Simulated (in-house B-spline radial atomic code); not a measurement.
Successive ionisation energies of roentgenium; each step leads to the configuration of the next row (after the last: [Ar] 3d7). NIST's values go from ground level to ground level; the uncertainty of those that are theory runs from under 0.1 % in few-electron ions to several per cent in heavy many-electron ones. Computed with an all-electron radial atomic-structure program (B-spline basis): non-relativistic Hartree-Fock, average of the configuration, point nuclei.

For ions that NIST doesn't list, the configuration is carried over from the isoelectronic series.

This level leaves out relativity, spin-orbit splitting included, which matters for heavy ions.

```csv
ion,configuration,ionisation energy (eV),highest orbital,largest mean radius (bohr)
Rg73+,[Kr] 4d2,5484.3,4d,0.25951
Rg74+,[Kr] 4d1,5581.3,4d,0.25873
Rg75+,[Ar] 3d10 4s2 4p6,5947.6,4p,0.25795
Rg76+,[Ar] 3d10 4s2 4p5,6039.0,4p,0.2573
Rg77+,[Ar] 3d10 4s2 4p4,6130.8,4p,0.25665
Rg78+,[Ar] 3d10 4s2 4p3,6223.0,4p,0.25601
Rg79+,[Ar] 3d10 4s2 4p2,6315.6,4p,0.25536
Rg80+,[Ar] 3d10 4s2 4p1,?,?,?
Rg81+,[Ar] 3d10 4s2,?,?,?
Rg82+,[Ar] 3d10 4s1,6731.5,4s,0.25331
Rg83+,[Ar] 3d10,12025.7,3d,0.13483
Rg84+,[Ar] 3d9,?,?,?
Rg85+,[Ar] 3d8,12451.6,3d,0.13396
```

(1) Fill in the row of Rg80+.

(2) Fill in the row of Rg81+.

(3) Fill in the row of Rg84+.

(4) Where is the largest jump?

Results:

(1) ionisation energy (eV): 6408.7; highest orbital: 4p; largest mean radius (bohr): 0.25473.

(2) ionisation energy (eV): 6635.8; highest orbital: 4s; largest mean radius (bohr): 0.25409.

(3) ionisation energy (eV): 12237.9; highest orbital: 3d; largest mean radius (bohr): 0.13439.

(4) From Rg82+ to Rg83+, by a factor of 1.79 (6731.5 to 12026 eV); the highest orbital goes from 4s to 3d.

Timing: 14 timed runs behind this needed 0.03 to 0.14 s of wall time each (median 0.06 s), on one thread (processor not recorded).
